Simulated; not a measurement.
`B/C=C(\F)Cl` + `[OH][GeH2][F]` → `B[O][GeH2][F]` + `C=C(F)Cl` at 600 K and 1 bar (ligand exchange at a B–C bond).

Calculated with an electronic-structure code (gas phase, PBE0-D4/def2-TZVP geometries, no zero-point term in ΔE). CCSD(T)/CBS is the MP2 limit (def2-TZVPP, def2-QZVPP) plus CCSD(T) − MP2 in def2-TZVPP, frozen cores. For Ge outer-core shells are correlated without core-valence functions, which leaves a few kJ/mol of doubt a bond. Scalar relativity is left out up to krypton. Each species was taken in one conformer, which may not be the lowest.

```json
{"species": "`B/C=C(\\F)Cl`", "CCSD(T)/CBS energy (Eh)": "-662.22491", "H − E (kJ/mol)": "172.2", "S (J/(mol·K))": "385.7"}
{"species": "`[OH][GeH2][F]`", "CCSD(T)/CBS energy (Eh)": "-2252.93819", "H − E (kJ/mol)": "124.2", "S (J/(mol·K))": "350.1"}
{"species": "`B[O][GeH2][F]`", "CCSD(T)/CBS energy (Eh)": "-2278.36226", "H − E (kJ/mol)": "166.6", "S (J/(mol·K))": "402.6"}
{"species": "`C=C(F)Cl`", "CCSD(T)/CBS energy (Eh)": "-636.83922", "H − E (kJ/mol)": "129.2", "S (J/(mol·K))": "335.5"}
```

H − E and S are ideal-gas, rigid-rotor, harmonic terms from PBE0-D4/def2-TZVP, for one conformer and one mirror image of each species. 1 Eh = 2625.50 kJ/mol, R = 8.31446 J/(mol·K).

Problem. By hand: ΔE, ΔH, ΔS and ΔG.

Solution. ΔE = (-2278.36226) + (-636.83922) − (-662.22491) − (-2252.93819) = -0.03838 Eh = -100.8 kJ/mol. Δ(H − E) = 166.6 + 129.2 − 172.2 − 124.2 = -0.6, so ΔH = -101.4 kJ/mol. ΔS = 402.6 + 335.5 − 385.7 − 350.1 = 2.3 J/(mol·K). ΔG = -101.4 − 600 × (2.3)/1000 = -102.8 kJ/mol.

Problem. By hand: the equilibrium constant, and the temperature at which ΔG would vanish if ΔH and ΔS stayed fixed.

Solution. log₁₀ K = −ΔG/(RT ln 10) = 8.9. ΔH and −TΔS have one sign here, so there is no such temperature.

The number of gas molecules stays the same, so ΔS is small and ΔH decides. A doubt of 5 kJ/mol in ΔE shifts log₁₀ K by 0.4 here. Other conformers and mirror images would add mixing entropy, several J/(mol·K) or more a flexible species. Modes under 60 cm⁻¹, often nearly free rotors, make the harmonic entropy too high. These are equilibria of isolated gas molecules and say nothing of rates. Largest T1 diagnostic: 0.013 (customary marks: 0.02 for closed shells, 0.045 for open ones).

ΔS is within the doubt of such terms, so its sign, and with it that verdict, could turn.

Wall times of runs on species here (6 to 8 atoms): PBE0-D4/def2-TZVPP single point (4 runs), 1.5 to 3.2 s each on 2 threads; CCSD(T)/def2-QZVPP single point, 3.1 s on one NVIDIA H100 GPU, with 2 threads; MP2/def2-QZVPP single point (3 runs), 20 to 23 s each on 2 threads; PBE0-D4/def2-TZVP relaxation (4 runs), 11 to 57 s each on 2 threads; CCSD(T)/def2-TZVPP single point (4 runs), 2.6 s to 2.1 min each on 2 threads, plus one NVIDIA H100 GPU for one of the runs; PBE0-D4/def2-TZVP vibrational analysis (4 runs), 44 s to 2.2 min each on 2 threads. They ran on various AMD EPYC and Arm Neoverse processors (where recorded). Some hosts and some GPUs were shared, and the program was a development build.
